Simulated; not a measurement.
Results of a calculation; reference values are marked as such.
Question: Neutral neptunium: order these configurations by energy. Level of theory: Dirac Kohn-Sham, BLYP, spin-unpolarised, spherical densities, finite nucleus; Fermi nuclear charge, rms radius of each element as measured or else 0.836 A^(1/3) + 0.57 fm (a radial shooting solver on a logarithmic mesh with Libxc functionals). Sub-shells are occupied by j as written (lower j first in brackets). [Rn] 5f(5/2: 3, 7/2: 0) 6d(3/2: 1, 5/2: 0) 7s2 7p(1/2: 1, 3/2: 0); [Rn] 5f(5/2: 3, 7/2: 0) 6d(3/2: 2, 5/2: 0) 7s2; [Rn] 5f(5/2: 4, 7/2: 0) 6d(3/2: 1, 5/2: 0) 7s2; [Rn] 5f(5/2: 4, 7/2: 0) 7s2 7p(1/2: 1, 3/2: 0); [Rn] 5f(5/2: 5, 7/2: 0) 6d(3/2: 1, 5/2: 0) 7s1; [Rn] 5f(5/2: 5, 7/2: 0) 7s1 7p(1/2: 1, 3/2: 0); [Rn] 5f(5/2: 5, 7/2: 0) 7s2.

Answer: From the lowest, in eV above it: [Rn] 5f(5/2: 5, 7/2: 0) 7s2 0.000; [Rn] 5f(5/2: 4, 7/2: 0) 6d(3/2: 1, 5/2: 0) 7s2 0.706; [Rn] 5f(5/2: 4, 7/2: 0) 7s2 7p(1/2: 1, 3/2: 0) 1.967; [Rn] 5f(5/2: 5, 7/2: 0) 6d(3/2: 1, 5/2: 0) 7s1 2.215; [Rn] 5f(5/2: 5, 7/2: 0) 7s1 7p(1/2: 1, 3/2: 0) 2.518; [Rn] 5f(5/2: 3, 7/2: 0) 6d(3/2: 2, 5/2: 0) 7s2 3.613; [Rn] 5f(5/2: 3, 7/2: 0) 6d(3/2: 1, 5/2: 0) 7s2 7p(1/2: 1, 3/2: 0) 5.588.

Time and hardware: 7 timed runs behind this took 0.28 to 5.7 s of wall time each (median 0.31 s), on one thread (processor not recorded).
